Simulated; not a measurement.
`BC(C)(Cl)C=O` + H₂ → `BC(C)C=O` + HCl  (hydrogenolysis of a C–Cl bond)

Calculated with an electronic-structure code (gas phase, PBE0-D4/def2-TZVP geometries, no zero-point term in ΔE). CCSD(T)/CBS adds triple-zeta CCSD(T) − MP2 to the extrapolated MP2 energy (def2 sets, frozen cores). This one scheme is used for every species. Functionals use def2-TZVPP. Each species was taken in one conformer, which may not be the lowest. Close contacts that the SMILES don't draw, and that count in the energies: Cl···B 2.09 Å in `BC(C)(Cl)C=O`.

Problem. Is it downhill or uphill in electronic energy at CCSD(T)/CBS, and by how much? (Best estimate.)

Solution. Computed: Downhill: ΔE = -13.0 kcal/mol.

Problem. What do these levels give: revPBE-D4, PBE0-D4, r2SCANh-D4, BHLYP-D4, B2PLYP, PBE-QIDH, PBE0, CAM-B3LYP, LC-ωPBE, MP2/def2-TZVPP, CCSD(T)/def2-TZVPP, MP2/def2-QZVPP? (Best estimate.)

Solution. The calculation gave: revPBE-D4 -10.1, PBE0-D4 -14.1, r2SCANh-D4 -13.0, BHLYP-D4 -14.1, B2PLYP -13.6, PBE-QIDH -14.8, PBE0 -15.4, CAM-B3LYP -15.8, LC-ωPBE -17.6, MP2/def2-TZVPP -12.3, CCSD(T)/def2-TZVPP -13.3, MP2/def2-QZVPP -12.2 kcal/mol.

Largest T1 diagnostic among the species: 0.014.

From PBE to PBE0 (25 % exact exchange), in def2-TZVPP and without D4, ΔE moves by −2.1 kcal/mol. At CCSD(T), def2-SVP lies −0.8 kcal/mol from the extrapolated value and def2-TZVPP −0.3 kcal/mol.

Wall times of runs on species here (2 to 12 atoms): CCSD(T)/def2-QZVPP single point (2 runs), 0.15 to 0.95 s each on 2 threads; CCSD(T)/def2-TZVPP single point (4 runs), 0.1 s to 5.2 min each on 2 to 4 threads. They ran on Arm Neoverse V1 or Arm Neoverse V2 (where recorded). Some hosts were shared with other jobs. The program was a development build.
